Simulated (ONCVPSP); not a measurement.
## Ac, ONCV: configuration errors across variants

```
Element                 : Ac (Z = 89)
Generator               : ONCVPSP 4.0.1
Type                    : optimised norm-conserving Vanderbilt (ONCV)
Functional              : PBEsol
Relativity              : fully relativistic
Frozen core             : [Xe] 4f14 5d10
Valence charge          : 11
Reference configuration : 6s2 6p6 6d1 7s1.5 7p0.5
Partial waves           : 6s+7s: rc 2.45 bohr, ncon 3, nbas 8, qcut 5.6 1/bohr, 2 projectors; 6p+7p: rc 3.70 bohr, ncon 5, nbas 9, qcut 3.3 1/bohr, 2 projectors; 6d: rc 4.00 bohr, ncon 4, nbas 8, qcut 4.6 1/bohr, 2 projectors, debl 0.4 Ha; f scattering state at 0.05 Ha: rc 3.30 bohr, ncon 3, nbas 7, qcut 3.5 1/bohr, 2 projectors, debl 3.7 Ha
Local potential         : polynomial inside 2.05 bohr (lpopt 5, dvloc0 0 Ha)
Core correction         : Teter function, fcfact 4.5, rcfact 1.15
```

Open shells are filled in proportion to 2j + 1.

In the f channel the program set the typed energies aside and used -0.012, 3.688 Ha (j = l + 1/2; the other j can differ).

All-electron excitation energies from the reference (eV): (1) 6s2 6p6 6d1 7s2 7p0 -1.396; (2) 6s2 6p6 6d1 7s1 7p0 4.902; (3) 6s2 6p6 6d1 7s0 7p0 16.132.

2 further variants failed, have other tests or too few solved ones, and are left out.

Errors AE − PS in meV (a dash: test not solved or not reliable):

```tsv
change	(1)	(2)	(3)	bound ghosts	GHOST(+) flags above zero
base	-0.1	-0.3	-1.5	none	s, f7/2, f5/2
s: qcut 4.1	-0.3	-0.4	-4.4	none	f7/2, f5/2
core correction Teter function fitted to the true core (icmod 2), fcfact 0.5	-0.1	-0.3	-1.8	none	s, f7/2, f5/2
core correction Teter function, fcfact 3.7, rcfact 1.15	-0.1	-0.3	-1.5	none	s, f7/2, f5/2
p: qcut 2.4	-0.1	-0.3	-3.5	none	s, p3/2, f7/2, p1/2, f5/2
```

Give the same row for: p: rc 5.32.

-0.2, +0.3, -16; bound ghosts: none; GHOST(+) flags above zero: s, p3/2, f7/2, f5/2.

Time and hardware: 6 timed runs behind this took 15 to 21 s of wall time each (median 18 s), on one thread (processor not recorded).
